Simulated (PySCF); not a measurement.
Consider 4-fluoroaniline, `Nc1ccc(F)cc1` (C6H6FN). Optimised structure (Å), atoms numbered from 1:
```
N     2.2949   -0.2727   -0.3313
C     0.9336   -0.1106   -0.1376
C     0.3536    1.1689   -0.1162
C    -1.0204    1.3326    0.0283
C    -1.8338    0.2142    0.1529
F    -3.1544    0.3689    0.2947
C    -1.2904   -1.0634    0.1341
C     0.0840   -1.2224   -0.0108
H     2.8725    0.5197   -0.0830
H     2.6838   -1.1496   -0.0099
H     0.9919    2.0505   -0.2181
H    -1.4710    2.3267    0.0469
H    -1.9505   -1.9270    0.2344
H     0.5093   -2.2292   -0.0297
```

Energies: ωB97X-D3(BJ)/ma-def2-TZVP (PySCF, density fitting, integration grid level 2) on PBE0-D3(BJ)/def2-SVP structures. The prefix ma- adds one diffuse s and one diffuse p function on all atoms but H. Thermal corrections: PBE0-D3(BJ)/def2-SVP frequencies, unscaled, ideal gas at 298.15 K and 1 bar, quasi-RRHO entropy.

Q: What are the vertical and the adiabatic ionisation energy for forming the radical cation?

A: 7.92 eV vertical and 7.61 eV adiabatic, the latter with zero-point energy.

Q: Where does the unpaired spin of the relaxed radical cation sit?

A: C5 (aromatic carbon) 0.33, N1 (aryl amine nitrogen) 0.33, C8 (aromatic carbon) 0.18, C3 (aromatic carbon) 0.18 (intrinsic atomic orbital populations).

Q: What oxidation potential follows in acetonitrile (IEF-PCM), given that Fc+/Fc comes at 4.54 V absolute with this functional and basis?

A: In the gas phase ΔG of oxidation is 7.610 eV, and solvation is -28.7 kJ/mol for the parent and -240.2 kJ/mol for the product, so the absolute potential is 5.42 V, or 0.87 V against Fc+/Fc. Fc+/Fc in acetonitrile, 4.54 V, is ωB97X-D3(BJ)/ma-def2-TZVP on PBE0-D3(BJ)/def2-SVP structures with GFN2-xTB thermal terms. Benchmark calculations put it near 5.0 V in acetonitrile and DMSO, so it is about 0.5 V low, and the value against it can read up to that much too high. The solvent is electrostatics only, on gas-phase structures; the absolute scale refers to an electron at rest in vacuum.

Q: How far is −ε(HOMO) from the vertical value by ΔSCF?

A: −ε(HOMO) = 8.10 eV, which is 0.18 eV above the ΔSCF value.

Differences come from unrounded values, so a last digit can differ from that of the printed terms.

The PySCF run behind this (14 atoms in its input) took 29 min of wall time on one thread of Arm Neoverse V1, with a peak memory of 1.6 GiB. The host was shared with other jobs.
